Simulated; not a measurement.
Reaction (formal exchange of groups at a B–B bond): `CB(Cl)B[SiH3]` + BH₃ → `BB[SiH3]` + `CBCl`

Computed with an electronic-structure code on PBE0-D4/def2-TZVP structures; ΔE is electronic, products minus reactants. CBS: MP2 limit from def2 TZ/QZ plus the TZ coupled-cluster correction, frozen cores. This one scheme is used for every species. Functionals use def2-TZVPP. B3LYP here is the variant with VWN-RPA as its local correlation; programs differ in this. One conformer a species, not always the lowest.

```tsv
level	ΔE (kJ/mol)	difference from CCSD(T)/CBS
PBE-D4	-26.0	-10.8
r2SCAN-D4	-24.7	-9.5
ωB97M-V	-20.2	-5.0
r2SCAN	-26.2	-11.0
B3LYP	-25.7	-10.5
CCSD/def2-TZVPP	-15.4	-0.2
CCSD(T)/def2-TZVPP	-14.7	0.5
HF/def2-QZVPP	-14.8	0.4
SCS-MP2/def2-QZVPP	-11.9	3.3
CCSD/CBS(def2)	-15.9	-0.7
CCSD(T)/CBS	-15.2	0
```

Largest T1 diagnostic among the species: 0.015.

The D4 term adds +6.7 kJ/mol with B3LYP and +4.0 kJ/mol with PBE0; it sums over pairs of atoms, weighted by their polarisabilities, and B3LYP, whose exchange is more repulsive, gets the larger term. From PBE to PBE0 (25 % exact exchange), in def2-TZVPP and without D4, ΔE moves by +4.5 kJ/mol.

CCSD(T)/CBS has its own doubt, a few kJ/mol and more with outer-core shells, so smaller differences from it don't rank the levels.

Wall-clock times of runs on species here (4 to 12 atoms): PBE-D4/def2-TZVPP single point (4 runs), 0.65 to 2 s each on 2 to 4 threads; PBE0-D4/def2-TZVP vibrational analysis (3 runs), 3.5 to 52 s each on 2 threads. They ran on Intel Xeon Platinum 8488C or Intel Xeon Platinum 8581C (where recorded). Some hosts were shared, and the program was a development build.
